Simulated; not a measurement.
Basis-set extrapolation for C3H6F2Si, SMILES `C[SiH2]C=C(F)F` (PBE0-D4/def2-TZVP geometry, frozen core, the Gaussian-basis code of the program). Multiplicity 1, RHF reference.

```tsv
	def2-TZVPP	def2-QZVPP
HF	-605.039490	-605.062373
MP2 correlation	-1.109556	-1.198304
CCSD(T) correlation	-1.193420	not run
```

Energies in hartree. Use E(X) = E(∞) + A·exp(−7.88·√X) for Hartree–Fock and E(X) = E(∞) + B·X^(−2.97) for correlation, with X = 3 and 4, and add CCSD(T) minus MP2 of the smaller set to the MP2 limit.

Question: What is the CCSD(T) energy at the basis-set limit?

Answer: HF limit: -605.062373 + (-0.022883) × 0.13774 = -605.06552. MP2 limit: -1.198304 + (-0.088748) × 0.74074 = -1.26404. Higher-order term: -1.193420 − (-1.109556) = -0.08386. Total: -606.41342 hartree, 113.3 kcal/mol below CCSD(T)/def2-TZVPP.

Wall times of runs on this molecule (12 atoms): PBE0-D4/def2-TZVPP single point, 6 s; CCSD(T)/def2-TZVPP single point, 9.4 min. They ran on 4 threads of Arm Neoverse N1. The hosts were shared with other jobs. The program was a development build.
